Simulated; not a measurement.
Neutral oganesson, 118 electrons, occupied as [Rn] 5f14 6d10 7p6 6f2 (a chosen configuration; the ground configuration is not known). Method: scalar-relativistic Kohn-Sham, r2SCAN, spin-polarised, spherical densities, finite nucleus; open shells are filled with parallel spins first (spin-orbit coupling, left out, can overturn this in heavy ions); meta-GGA in the generalised Kohn-Sham scheme; Fermi nuclear charge, rms radius 6.14 fm (estimated from 0.836 A^(1/3) + 0.57 fm); computed with a radial shooting solver on a logarithmic mesh with Libxc functionals.

Normalised radial functions P(r) = r R(r), r in bohr:

```
   r/bohr * 6d down, o 7s up (the largest magnitude, 0.955, reaches the edge; | marks zero, & curves that meet)
 0.001045                             * o
 0.001497                             *  o
 0.002146                             *  o
 0.003076                             *  o
 0.004409                             * o
 0.006319                             *o
 0.009057                             &
  0.01298                           o |*
  0.01861                         o   | *
  0.02667                         o   |  *
  0.03823                            o|     *
  0.05436                             |   o   *
  0.07791                             |    o *
   0.1117                           o *
   0.1601                   *  o      |
   0.2294                     *       |o
   0.3288                             |        *o
   0.4713                           o |              *
   0.6756              o         *    |
   0.9683  *                          | o
    1.388   *                         |                       o
    1.989                *            |                     o
    2.851                          *  |        o
    4.054                             * o
    5.811                             &
    8.329                             &
    11.94                             &
    17.11                             &
    24.53                             &
    35.16                             &
```

6d down: eigenvalue -50.177 eV, 3 radial nodes at r = 0.110, 0.277, 0.633 bohr, <r> = 1.28 bohr, 90 % of the charge inside 1.85 bohr. 7s up (empty): eigenvalue -40.132 eV, 6 radial nodes at r = 0.00875, 0.0398, 0.105, 0.226, 0.454, 0.937 bohr, <r> = 1.75 bohr, 90 % of the charge inside 2.49 bohr.

Cost: the run behind this took 0.51 s of wall time on one thread (processor not recorded).
